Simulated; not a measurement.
Se+, configuration [Ar] 3d10 4s2 4p(up 1.5, down 1.5) (fractional occupations, a model configuration). Method: scalar-relativistic Kohn-Sham, PBEsol, spin-polarised, spherical densities, finite nucleus; Fermi nuclear charge, rms radius 4.14 fm; computed with a radial shooting solver on a logarithmic mesh with Libxc functionals.

Local quantities along the radius. ELF = 1/(1 + alpha^2) is the electron localisation function; alpha = (tau - tau_W)/tau_unif compares the Pauli kinetic energy density with that of the uniform gas (summed over spins). tau is taken from the large components.

```
   r/bohr * ELF (the largest magnitude, 1, reaches the edge; | marks zero)
  0.00379 |                                                      *
 0.004934 |                                                      *
 0.006477 |                                                      *
 0.008502 |                                                      *
  0.01107 |                                                      *
  0.01453 |                                                      *
  0.01907 |                                                      *
  0.02483 |                                                     *
   0.0326 |                                                  *
  0.04279 |                                      *
  0.05572 |                    *
  0.07313 |                *
  0.09599 |                           *
    0.125 |                                        *
   0.1641 |                                          *
   0.2153 |                           *
   0.2804 |            *
   0.3681 |                        *
   0.4793 |                                        *
   0.6291 |                                         *
   0.8257 |                            *
    1.075 |           *
    1.411 |                *
    1.852 |                                     *
    2.412 |                                       *
    3.166 |                        *
    4.156 |     *
    5.411 *
    7.103 *
```

On this mesh the ELF has minima near r = 0.073, 0.28, 1.2 bohr, which separate the shells, and maxima near 0.14 (0.79), 0.55 (0.78), 2.1 (0.75).

Self-consistent cycle (total energy in hartree, residual of the potential): 1: -2424.709909, 5e+00; 2: -2427.104677, 2e+00; 3: -2427.865145, 5e-01; 4: -2427.876319, 2e-01; 5: -2427.882929, 1e-01; 6: -2427.885849, 2e-02; 7: -2427.885889, 3e-03; 8: -2427.885894, 4e-04; 9: -2427.885893, 1e-05; 10: -2427.885893, 5e-06; 11: -2427.885893, 5e-07; 12: -2427.885893, 3e-07; 13: -2427.885893, 5e-09.

Cost: the run behind this took 0.15 s of wall time on one thread of Arm Neoverse V2. The host was shared with other jobs.
